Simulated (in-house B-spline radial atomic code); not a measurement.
Whole-atom quantities along the 63-electron series, configuration [Kr] 4d10 4f14 5s2 5p1. Breit and QED terms are first order and not part of the total energy; the density at the nucleus is averaged over the nuclear charge. Computed with an all-electron radial atomic-structure program (B-spline basis): Dirac-Hartree-Fock, average of the configuration, finite nuclei.

For ions that NIST doesn't list, the configuration is carried over from the isoelectronic series.

```tsv
ion	Z	E/Z² (Eh)	Σ<r²> (bohr²)	n(0)/Z³ (bohr⁻³)	Lamb diamagnetic shielding (ppm)	repulsion over attraction	Breit energy (eV)	vacuum polarisation (eV)	Dirac less non-relativistic energy (Eh)
Hs45+	108	-3.5772	3.5587	16.372	18007.4	0.093103	1794.18	-605.86	-5262.51
Mt46+	109	-3.598	3.4535	17.261	18355.1	0.09182	1859.54	-646.6	-5518.58
Ds47+	110	-3.619	3.3525	18.259	18713.2	0.090535	1927.17	-690.59	-5786.7
Rg48+	111	-3.6404	3.2556	19.421	19083.4	0.089244	1997.22	-738.38	-6067.92
Cn49+	112	-3.6622	3.1625	20.611	19463.9	0.087958	2069.63	-789.42	-6361.51
Fl51+	114	-3.7067	2.9871	23.283	20261.9	0.085383	2222.21	-903.56	-6990.09
Mc52+	115	-3.7297	2.9044	24.836	20681.8	0.084089	2302.72	-967.76	-7327.07
Lv53+	116	-3.753	2.8247	26.429	21114.9	0.082799	2386.06	-1036.41	-7678.99
Ts54+	117	-3.7768	2.748	28.204	21564.3	0.081503	2472.58	-1110.89	-8048.05
Og55+	118	-3.8011	2.6741	30.12	22030.3	0.080204	2562.37	-1191.34	-8434.58
```

(1) With what power of Z does the column «vacuum polarisation (eV)» change over this range?

Answers

(1) A fit of the logarithm of its size against log Z from Z = 108 to 118 has slope 7.64.

Cost: 20 timed runs behind this took 0.06 to 1.7 s of wall time each (median 0.44 s), on one thread (processor not recorded).
